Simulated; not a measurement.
The numbers below are computed, except where a source is named.
Cf24+, 74 electrons, occupied as [Xe] 4f14 5d6 (the NIST ground configuration). Code: a radial shooting solver on a logarithmic mesh with Libxc functionals. Model: non-relativistic Kohn-Sham, PBE, spin-polarised, spherical densities, point nucleus; open shells are filled with parallel spins first (spin-orbit coupling, left out, can overturn this in heavy ions); relativity is left out, which matters for an element this heavy.

Unscreened Slater integrals over Kohn-Sham orbitals (eV). They are taken over the spin-up orbitals.

integral    value
F0(5d,5d)  35.159
F2(5d,5d)  18.768
F4(5d,5d)  12.998
F0(5d,5p)  35.952
F2(5d,5p)  19.270
G1(5d,5p)  24.452
G3(5d,5p)  15.674
F0(5d,5s)  36.323
G2(5d,5s)  19.114
F0(5p,5p)  36.828
F2(5p,5p)  19.953
F0(5p,5s)  37.235
G1(5p,5s)  25.892
F0(5s,5s)  37.663

Derived for the open shells (J is the average intra-shell exchange parameter used in DFT+U). 5d: Racah B = F2/49 - 5 F4/441 = 0.2357 eV, C = 35 F4/441 = 1.032 eV, C/B = 4.38, F4/F2 = 0.693, J = (F2 + F4)/14 = 2.269 eV.

Time and hardware: the run behind this took 0.23 s of wall time on one thread (processor not recorded).
